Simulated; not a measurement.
Input (RI-MP2/def2-QZVPPD):
A basis named .json is the Basis Set Exchange file of that set.

Input:
```yaml
crystal:
  periodic: [false, false, false]
  atoms:
    - {symbol: Bi, position_ang: [0.02496191, 0.00900550, 0.44328029]}
    - {symbol: Cl, position_ang: [0.93441569, -1.52941726, -1.10755109]}
    - {symbol: Cl, position_ang: [-1.05628854, 1.48544922, -1.05669976]}
basis:
  gaussian:
    orbitals: def2-QZVPPD.json
    fitting: {mean_field: def2-universal-jkfit, correlation: def2-QZVPPD-RIFIT.json}
total_charge: 1
magnetization: {spin_polarized: false}
correlation: {method: mp2, electrons: outside_noble_gas}
```

Output:

```
Functional definition: HF
integrals: 0.27 GiB planned
507 factors; integrals over basis functions are off by at most 1.5e0 eV
mean field: 0.74 GiB planned
mean field evaluation 1: about -30810.6074 eV, gradient 3.5e1 eV
mean field evaluation 2: about -30812.7279 eV, gradient 2.8e1 eV
mean field evaluation 4: about -30814.3230 eV, gradient 1.0e0 eV
mean field evaluation 8: about -30814.3321 eV, gradient 2.6e-6 eV
mean field -30814.33205620 eV, -1132.4058163609 hartree, gradient 2.6e-6 eV, S^2 0.000000; 0 other end points of the search recorded, 0 dependent functions left out
19 core orbitals not correlated
647 factors; their error is unknown
reference -30814.33205620 eV, -1132.4058163609 hartree; 9, 9 occupied and 218, 218 virtual orbitals, 647 factors
second order -13.85879935 eV of doubles, -0.00000000 eV of singles
Total energy: -30828.19085555 eV, -1132.9151178432 hartree
```
